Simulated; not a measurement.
A set of 12 reactions (substitution), with CCSD(T)/CBS values in kJ/mol:

```tsv
reaction	ΔE
`BrCCBr` + HBr → `BrCBr` + `CBr`	43.1
`CCOCC#N` + H₂Se → `N#CC[SeH]` + `CCO`	-27.5
`CCOC(=O)OC` + `FB(Cl)[SeH]` → `C[Se]B(F)Cl` + `COC(=O)OC`	10.2
`C=C(C)S[SiH3]` + `C[O][Ge]([OH])([O]C)[O]C` → `C[O][Ge]([O]C)([O]C)[O]C` + `C=CS[SiH3]`	71.7
`C=C[SiH](F)F` + H–F → `C=CF` + `F[SiH2]F`	88.4
`C#CC[SiH2]F` + `O=CO` → `C#CCOC=O` + `F[SiH3]`	98.3
`C[CH2][Al]([NH2])[OH]` + `[OH][Ti]([F])([F])[F]` → `CC[O][Ti]([F])([F])[F]` + `[NH2][AlH][OH]`	46.5
`CSC(C)N` + `C[O][Sn]([CH3])([F])[SH]` → `C[O][Sn]([CH3])([F])[S]C` + `CC(N)S`	24.5
`CO[SiH](N)N` + `[OH][Sb]([F])[F]` → `C[O][Sb]([F])[F]` + `N[SiH](N)O`	-4.9
`CCOC(=O)OC` + `[CH3][In]([OH])[Cl]` → `CC[O][In]([CH3])[Cl]` + `COC(=O)O`	5.8
`C[O][Mg][Cl]` + `NC(N)=O` → `CNC(N)=O` + `[OH][Mg][Cl]`	-33.0
`[SiH3][CH2][AlH][S][SiH3]` + H₂Se → `[SiH3]C[SeH]` + `[AlH2][S][SiH3]`	65.3
```

Isolated molecules relaxed with PBE0-D4/def2-TZVP; ΔE leaves out vibrations. CCSD(T)/CBS is the MP2 limit (def2-TZVPP, def2-QZVPP) plus CCSD(T) − MP2 in def2-TZVPP, frozen cores. This one scheme is used for every species. DFT in def2-TZVPP. B3LYP here is the variant with VWN-RPA as its local correlation; programs differ in this. Elements past krypton have def2 core potentials. For Br, Ge, In, Mg, Sb, Se, Sn, Ti outer-core shells are correlated without core-valence functions, which leaves a few kJ/mol of doubt a bond. Scalar relativity is left out up to krypton. One conformer a species, not always the lowest.

Q: Give the mean, mean absolute and largest difference (level minus CCSD(T)/CBS, kJ/mol) for: r2SCAN-D4, PBE0-D4, B3LYP-D4, ωB97M-V, r2SCAN, B3LYP, HF/def2-TZVPP, MP2/def2-TZVPP, SCS-MP2/def2-TZVPP, CCSD/def2-TZVPP, HF/def2-QZVPP, MP2/def2-QZVPP, HF/CBS(def2), CCSD/CBS(def2). (An estimate is asked.)

A: Computed: 
```json
{"level": "r2SCAN-D4", "mean": "0.1", "mean absolute": "3.9", "largest": "-15.6"}
{"level": "PBE0-D4", "mean": "0.3", "mean absolute": "3.0", "largest": "-10.4"}
{"level": "B3LYP-D4", "mean": "-2.3", "mean absolute": "4.6", "largest": "-15.3"}
{"level": "ωB97M-V", "mean": "0.4", "mean absolute": "3.2", "largest": "-12.3"}
{"level": "r2SCAN", "mean": "-0.3", "mean absolute": "3.9", "largest": "-17.1"}
{"level": "B3LYP", "mean": "-3.8", "mean absolute": "6.4", "largest": "-24.5"}
{"level": "HF/def2-TZVPP", "mean": "-3.8", "mean absolute": "8.7", "largest": "-24.0"}
{"level": "MP2/def2-TZVPP", "mean": "0.2", "mean absolute": "2.4", "largest": "6.9"}
{"level": "SCS-MP2/def2-TZVPP", "mean": "-2.3", "mean absolute": "2.9", "largest": "-6.3"}
{"level": "CCSD/def2-TZVPP", "mean": "-0.8", "mean absolute": "2.3", "largest": "-6.9"}
{"level": "HF/def2-QZVPP", "mean": "-3.8", "mean absolute": "8.9", "largest": "-24.4"}
{"level": "MP2/def2-QZVPP", "mean": "0.7", "mean absolute": "3.2", "largest": "8.1"}
{"level": "HF/CBS(def2)", "mean": "-3.8", "mean absolute": "8.9", "largest": "-24.5"}
{"level": "CCSD/CBS(def2)", "mean": "0.2", "mean absolute": "0.8", "largest": "-1.5"}
```

The largest T1 diagnostic in the set is 0.023, for `[OH][Ti]([F])([F])[F]` (customary mark 0.02).

CCSD(T)/CBS is a level of theory with its own doubt, and the functionals carry their triple-zeta basis error, so these figures describe this set and don't rank the functionals.

Wall-clock times of runs on species here (2 to 21 atoms): PBE0-D4/def2-TZVPP single point (46 runs), 0.15 to 15 s each on 2 to 5 threads, plus one NVIDIA H100 GPU for 9 of the runs; r2SCAN-D4/def2-TZVPP single point (46 runs), 0.5 to 14 s each on 2 to 5 threads, plus one NVIDIA H100 GPU for 9 of the runs; wB97M-V/def2-TZVPP single point (46 runs), 0.55 to 24 s each on 2 to 5 threads, plus one NVIDIA H100 GPU for 9 of the runs; CCSD(T)/def2-QZVPP single point (9 runs), 0.75 s to 8 min each on 2 to 4 threads, plus one NVIDIA H100 GPU for 2 of the runs; PBE0-D4/def2-TZVP relaxation (46 runs), 0.76 s to 1.9 min each on 2 to 5 threads, plus one NVIDIA H100 GPU for 11 of the runs; PBE0-D4/def2-TZVP vibrational analysis (34 runs), 1.2 s to 5.4 min each on 2 to 4 threads, plus one NVIDIA H100 GPU for 2 of the runs. They ran on various AMD EPYC, Arm Neoverse and Intel Xeon processors (where recorded). Some hosts and some GPUs were shared, so the times are rough. The program was a development build.
